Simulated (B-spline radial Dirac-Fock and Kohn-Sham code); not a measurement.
# X-ray scattering factor of Fm⁵²⁺

System: the Fm⁵²⁺ ion, configuration [Kr] 4d10 4f2.

The computed values come from a radial atomic solver: Dirac-Fock orbitals of the configuration average with a finite nucleus. f₀ is the Fourier transform of the spherical electron density, S the Waller-Hartree incoherent function, and s = sin θ/λ.

```csv
s (Å⁻¹),f₀,S
0,48.000,0.000
0.05,47.960,0.031
0.1,47.842,0.125
0.15,47.645,0.280
0.2,47.372,0.495
0.25,47.024,0.766
0.3,46.603,1.092
0.35,46.115,1.468
0.4,45.560,1.890
0.45,44.944,2.354
0.5,44.272,2.855
0.6,42.773,3.951
0.7,41.106,5.140
0.8,39.311,6.387
0.9,37.431,7.661
1,35.509,8.938
1.1,33.582,10.199
1.2,31.685,11.431
1.4,28.096,13.783
1.6,24.912,15.981
1.8,22.215,18.036
2,20.010,19.963
2.5,16.254,24.237
3,13.954,27.694
3.5,12.134,30.398
4,10.442,32.541
5,7.607,35.802
6,5.879,38.238
```

f₀ starts at the number of electrons, 48, and has fallen to half at s ≈ 1.67 Å⁻¹. The sum of ⟨r²⟩ over the electrons is 2.153 bohr².
